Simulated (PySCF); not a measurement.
Choosing a molecule for a target property.

Species are written as SMILES; each is one conformer at its optimised geometry, gas phase (atoms past krypton carry core potentials, spin–orbit coupling is left out). Electronic properties by PySCF.

Dipoles, sizes and rotational constants follow the conformer. The torsions of the flexible species, by atom-mapped SMILES:
- `[CH3:1][C:2](=[O:3])[O:4][CH2:5][S@@+:6]([CH3:7])[AlH3-:8]`: C1–C2–O4–C5 170°, C2–O4–C5–S6 -126°, O4–C5–S6–C7 -63°
- `[F:1][C:2]([F:3])([F:4])[SiH:5]([SiH3:6])[SiH3:7]`: F1–C2–Si5–Si6 179°
- `[CH2:1]=[C:2]([CH2:3][SiH3:4])[CH2:5][Cl:6]`: C1–C2–C3–Si4 -96°, C1–C2–C5–Cl6 -121°
- `[CH3:1][C:2]([CH3:3])=[C:4]([CH3:5])[CH2:6][C:7]([F:8])([F:9])[F:10]`: C2–C4–C6–C7 93°, C4–C6–C7–F8 178°

Task: Wanted: lowest triplet excitation (Tamm–Dancoff) above 5.7 eV (TDA CAM-B3LYP/def2-SVPD) and lowest singlet excitation above 4.6 eV (TDDFT CAM-B3LYP/def2-SVPD), at PBE0-D3(BJ)/def2-SVP geometries. Which candidate meets both?
A. `C[O][Au]<-[C-]#[O+]`
B. `F[C](F)(F)[GaH2]`
C. `FC(F)(F)[SiH]([SiH3])[SiH3]`
D. `CC(=O)OC[S@@+](C)[AlH3-]`

Result: C. Computed values:
```csv
species,lowest triplet excitation (Tamm–Dancoff),lowest singlet excitation
C[O][Au]<-[C-]#[O+],3.99 eV,4.18 eV
F[C](F)(F)[GaH2],4.69 eV,5.12 eV
CC(=O)OC[S@@+](C)[AlH3-],5.48 eV,6.00 eV
FC(F)(F)[SiH]([SiH3])[SiH3],5.93 eV,6.71 eV
```

Task: Wanted: HOMO energy above -8.5 eV (CAM-B3LYP/def2-SVPD) and smallest rotational constant above 0.75 GHz (PBE0-D3(BJ)/def2-SVP), at PBE0-D3(BJ)/def2-SVP geometries. Which candidate meets both?
A. `CC(=O)OC[S@@+](C)[AlH3-]`
B. `C[O][Au]<-[C-]#[O+]`
C. `CC(C)=C(C)CC(F)(F)F`
D. `[H][Ga]([H])[C](F)(F)F`
E. `C=C(C[SiH3])CCl`

Result: B. Computed values:
| species | HOMO energy | smallest rotational constant |
| --- | --- | --- |
| [H][Ga]([H])[C](F)(F)F | -10.22 eV | 1.920 GHz |
| CC(=O)OC[S@@+](C)[AlH3-] | -9.06 eV | 0.776 GHz |
| C=C(C[SiH3])CCl | -8.71 eV | 1.012 GHz |
| C[O][Au]<-[C-]#[O+] | -8.31 eV | 1.309 GHz |
| CC(C)=C(C)CC(F)(F)F | -8.08 eV | 0.721 GHz |

Task: Wanted: HOMO–LUMO gap above 9.9 eV (CAM-B3LYP/def2-SVPD) and static isotropic polarisability below 90 au (CAM-B3LYP/def2-SVPD), at PBE0-D3(BJ)/def2-SVP geometries. Which candidate meets both?
A. `C[O][Au]<-[C-]#[O+]`
B. `C1[C@H](Cl)C[C@H]1[SiH3]`
C. `C=C(C[SiH3])CCl`
D. `[H][Ga]([H])[C](F)(F)F`
E. `CC(=O)OC[S@@+](C)[AlH3-]`
F. `FC(F)(F)[SiH]([SiH3])[SiH3]`

Result: B. Computed values:
```
                    species  HOMO–LUMO gap  static isotropic polarisability
        C[O][Au]<-[C-]#[O+]        7.24 eV                          64.6 au
     [H][Ga]([H])[C](F)(F)F        8.77 eV                          44.3 au
            C=C(C[SiH3])CCl        9.22 eV                          92.0 au
   CC(=O)OC[S@@+](C)[AlH3-]        9.66 eV                         109.0 au
FC(F)(F)[SiH]([SiH3])[SiH3]       10.05 eV                         103.9 au
   C1[C@H](Cl)C[C@H]1[SiH3]       10.58 eV                          87.6 au
```

Wall-clock times with 7 to 21 atoms in the input: PBE0-D3(BJ)/def2-SVP geometry optimisation (5 runs), 30 s to 6.1 min each; TDDFT CAM-B3LYP/def2-SVPD (7 runs), 14 s to 11 min each. They ran on one thread of Arm Neoverse N1 or Arm Neoverse V1 (where recorded). Each time covers all that its run computed. Some hosts were shared, so the times are rough.
